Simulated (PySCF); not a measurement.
Löwdin shares of the frontier orbitals

Ag(CO)I, CAgIO (singlet state).
Cartesian coordinates in Å at the PBE0-D3(BJ)/def2-SVP level; atoms count from 1:
```
atom  x, y, z in Å
Ag1   -0.0066    0.0056   -0.6612
C2    -0.0083    0.0042    1.3782
O3    -0.0007   -0.0028    2.5045
I4     0.0155   -0.0070   -3.2215
```

Computed, not measured: PySCF 2.14.0, density-fitted response routines, TDDFT CAM-B3LYP/def2-SVPD, vertical, gas phase, core orbitals frozen in the response, def2 core potentials past Kr. Spin–orbit coupling is left out.

Kohn–Sham orbitals with the atoms that hold most of them (Löwdin shares over 4%, at most four atoms):

```json
{"orbital": "LUMO+2", "ε (eV)": "0.27", "atoms": "Ag1 62%, I4 29%, C2 7%"}
{"orbital": "LUMO+1", "ε (eV)": "-1.70", "atoms": "C2 45%, O3 30%, Ag1 21%"}
{"orbital": "LUMO", "ε (eV)": "-1.70", "atoms": "C2 45%, O3 30%, Ag1 21%"}
{"orbital": "HOMO", "ε (eV)": "-7.91", "atoms": "I4 92%, Ag1 7%"}
{"orbital": "HOMO-1", "ε (eV)": "-7.91", "atoms": "I4 92%, Ag1 7%"}
{"orbital": "HOMO-2", "ε (eV)": "-8.99", "atoms": "I4 71%, Ag1 27%"}
{"orbital": "HOMO-3", "ε (eV)": "-11.67", "atoms": "Ag1 73%, C2 13%, I4 10%, O3 4%"}
```

Within 0.005 eV of a neighbour in this list lie HOMO-1/HOMO and LUMO/LUMO+1 (point group found: C∞v).

Question: How does S1 compare with the orbital gap of 6.21 eV?

Answer: S1 is at 3.86 eV (f = 0.0000), 2.35 eV below the gap, made of HOMO-1/HOMO→LUMO/LUMO+1 (≥84%). Without the coupling terms of the response equations the lowest excitation would equal the gap.

For S1 the Löwdin share of silver is 7% in HOMO and 21% in LUMO+1.

Next come S2 at 3.89 eV (f 0.0000), HOMO-1/HOMO→LUMO/LUMO+1 (97%); S3 at 3.89 eV (f 0.0000), HOMO-1/HOMO→LUMO/LUMO+1 (97%); S4 at 4.28 eV (f 0.174), HOMO-1/HOMO→LUMO/LUMO+1 (≥82%); S5 at 4.62 eV (f 0.019), HOMO-2→LUMO/LUMO+1 (≥93%).

Orbitals of the list HOMO-3 to LUMO+2 that lie within 0.01 eV of each other are written together with a slash and their weights summed (≥ marks a lower bound); for degenerate orbitals outside that list single weights are arbitrary.

Hardware: one thread, Arm Neoverse V1 (shared host). Cost: 28 s wall.
